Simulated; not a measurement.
Born–Oppenheimer molecular dynamics of CH4BF3O (10 atoms, charge 0, multiplicity 1). It starts from a rough guess of a transition structure, not a stationary point.

Method: UKS B3LYP-D4/STO-3G.

```
ensemble                      : NVE (velocity Verlet)
time step                     : 0.5 fs
steps asked                   : 150
starting velocities drawn for : 1000 K
seed                          : 353570
```

Frames 2.5 fs apart, positions in Å.

Velocities at 30.0 fs (Å/ps):

```
B 5.52 1.02 -8.04
F -0.83 -10.72 1.00
F -2.02 4.22 -4.38
F 9.02 -2.29 6.89
H 7.67 22.23 10.29
O -9.13 0.40 -5.60
C 5.86 5.28 4.09
H -21.98 29.51 24.56
H -3.67 7.45 38.22
H -82.40 26.22 -12.94
```

```xyz
10
Properties=species:S:1:pos:R:3 time_fs=30.0 energy_less_start_eV=-0.062 T=1065
B 0.049 -1.486 -0.058
F 0.899 -1.205 -1.247
F -1.092 -2.152 -0.160
F 0.749 -1.472 1.057
H 0.330 0.146 -1.115
O -0.491 0.259 -0.454
C -0.271 1.367 0.344
H -1.138 1.416 1.105
H -0.310 2.275 -0.281
H 0.768 1.345 0.917
10
Properties=species:S:1:pos:R:3 time_fs=32.5 energy_less_start_eV=0.155 T=863
B 0.065 -1.480 -0.083
F 0.895 -1.232 -1.243
F -1.097 -2.142 -0.171
F 0.772 -1.478 1.075
H 0.338 0.181 -1.097
O -0.514 0.256 -0.471
C -0.261 1.386 0.363
H -1.141 1.487 1.131
H -0.317 2.316 -0.196
H 0.570 1.407 0.892
10
Properties=species:S:1:pos:R:3 time_fs=35.0 energy_less_start_eV=-0.197 T=1192
B 0.085 -1.470 -0.109
F 0.890 -1.262 -1.237
F -1.101 -2.133 -0.183
F 0.793 -1.484 1.092
H 0.319 0.182 -1.097
O -0.535 0.250 -0.491
C -0.280 1.413 0.384
H -1.068 1.532 1.091
H -0.317 2.392 -0.152
H 0.630 1.442 1.012
10
Properties=species:S:1:pos:R:3 time_fs=37.5 energy_less_start_eV=0.345 T=677
B 0.105 -1.462 -0.126
F 0.885 -1.292 -1.230
F -1.101 -2.123 -0.195
F 0.810 -1.489 1.104
H 0.281 0.174 -1.126
O -0.553 0.246 -0.508
C -0.301 1.446 0.404
H -1.082 1.547 1.108
H -0.301 2.438 -0.140
H 0.749 1.437 1.128
10
Properties=species:S:1:pos:R:3 time_fs=40.0 energy_less_start_eV=0.152 T=861
B 0.120 -1.459 -0.124
F 0.882 -1.323 -1.227
F -1.095 -2.112 -0.207
F 0.822 -1.493 1.108
H 0.240 0.183 -1.185
O -0.568 0.250 -0.519
C -0.302 1.480 0.425
H -1.193 1.534 1.188
H -0.271 2.430 -0.144
H 0.697 1.402 1.090
10
Properties=species:S:1:pos:R:3 time_fs=42.5 energy_less_start_eV=0.286 T=733
B 0.127 -1.463 -0.104
F 0.882 -1.353 -1.228
F -1.085 -2.100 -0.219
F 0.829 -1.496 1.105
H 0.187 0.223 -1.246
O -0.579 0.262 -0.523
C -0.303 1.506 0.454
H -1.226 1.504 1.185
H -0.242 2.411 -0.162
H 0.545 1.351 0.964
10
Properties=species:S:1:pos:R:3 time_fs=45.0 energy_less_start_eV=0.032 T=971
B 0.129 -1.472 -0.074
F 0.884 -1.382 -1.230
F -1.071 -2.087 -0.229
F 0.832 -1.498 1.096
H 0.120 0.295 -1.283
O -0.587 0.282 -0.520
C -0.330 1.521 0.468
H -1.165 1.484 1.100
H -0.223 2.411 -0.182
H 0.603 1.258 0.961
10
Properties=species:S:1:pos:R:3 time_fs=47.5 energy_less_start_eV=0.308 T=712
B 0.130 -1.482 -0.047
F 0.886 -1.411 -1.232
F -1.055 -2.075 -0.236
F 0.832 -1.499 1.085
H 0.058 0.396 -1.297
O -0.594 0.307 -0.509
C -0.351 1.520 0.459
H -1.198 1.486 1.095
H -0.219 2.423 -0.174
H 0.716 1.182 1.016
10
Properties=species:S:1:pos:R:3 time_fs=50.0 energy_less_start_eV=0.109 T=903
B 0.134 -1.493 -0.037
F 0.887 -1.439 -1.231
F -1.041 -2.064 -0.241
F 0.831 -1.498 1.076
H 0.013 0.516 -1.302
O -0.602 0.336 -0.493
C -0.349 1.501 0.439
H -1.302 1.513 1.163
H -0.226 2.444 -0.134
H 0.650 1.198 1.009
10
Properties=species:S:1:pos:R:3 time_fs=52.5 energy_less_start_eV=0.120 T=893
B 0.144 -1.502 -0.050
F 0.888 -1.466 -1.225
F -1.030 -2.055 -0.243
F 0.830 -1.496 1.072
H -0.034 0.628 -1.291
O -0.609 0.368 -0.474
C -0.347 1.471 0.425
H -1.280 1.553 1.154
H -0.240 2.464 -0.078
H 0.483 1.280 0.978
10
Properties=species:S:1:pos:R:3 time_fs=55.0 energy_less_start_eV=0.075 T=930
B 0.162 -1.511 -0.082
F 0.888 -1.492 -1.216
F -1.025 -2.049 -0.243
F 0.829 -1.493 1.072
H -0.091 0.710 -1.272
O -0.616 0.399 -0.460
C -0.367 1.451 0.414
H -1.158 1.585 1.074
H -0.258 2.462 -0.025
H 0.492 1.336 1.073
10
Properties=species:S:1:pos:R:3 time_fs=57.5 energy_less_start_eV=0.444 T=579
B 0.185 -1.521 -0.122
F 0.891 -1.516 -1.209
F -1.025 -2.045 -0.239
F 0.827 -1.488 1.073
H -0.145 0.754 -1.282
O -0.623 0.422 -0.454
C -0.381 1.446 0.410
H -1.174 1.609 1.092
H -0.269 2.450 -0.010
H 0.577 1.359 1.190
```

Of the whole run (75 fs, mean temperature of the second half 799 K): The conserved energy stayed within 1.7 meV per atom of its start (net change 0.4 meV per atom), so the integration is sound. A run of 0.075 ps of so small a system gives no equilibrium averages. The orbitals stay closed-shell, which can raise the energy where a bond breaks towards radicals; this wasn't checked here. Limits of this set-up: minimal basis.

Time of the run: 7.9 min on 1 thread of Arm Neoverse V1, with other jobs on the host, peak memory 0.13 GiB.
